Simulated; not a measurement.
Hs II, 107 electrons, occupied as [Rn] 5f13 6d6 7s1 7p1 (not the ground configuration).

Method: scalar-relativistic Kohn-Sham, PBE, spin-unpolarised, spherical densities, finite nucleus; Fermi nuclear charge, rms radius 5.97 fm (estimated from 0.836 A^(1/3) + 0.57 fm); computed with a radial shooting solver on a logarithmic mesh with Libxc functionals.

Energy parts (eV):
total: -1157108.27
kinetic: 1486105.52
electron-nucleus: -3041195.67
Hartree: 415271.71
exchange-correlation: -17289.84

Orbitals (lengths in bohr, moments of r in powers of bohr):
orbital  occ.  eigenvalue (eV)   <1/r>
1s          2        -174144.6   170.6
2s          2        -34837.17   40.31
2p          6        -26848.24   29.84
3s          2        -9250.628   14.50
3p          6        -7106.528   11.65
3d         10        -5699.981   10.56
4s          2        -2596.043   6.352
4p          6        -1900.966   5.269
4d         10        -1365.131   4.727
4f         14        -852.5009   4.377
5s          2        -658.0467   2.991
5p          6        -429.2636   2.481
5d         10        -237.5582   2.111
6s          2        -120.9996   1.334
6p          6         -61.9191   1.031
5f         13         -61.1129   1.651
7s          1         -17.4715  0.5029
6d          6         -17.0674  0.6908
7p          1          -8.2465  0.3428

The highest occupied level is 7p at -8.247 eV. The electron density at the nucleus is 2.821e+07 e/bohr^3 (large components only). The density falls to 0.001 e/bohr^3 at r = 4.59 bohr. Summed over all electrons, <r^2> = 78.65 bohr^2, which gives a Langevin (diamagnetic) susceptibility term of -62.3 x 10^-6 cm^3/mol.

The run behind this took 0.25 s of wall time on one thread (processor not recorded).
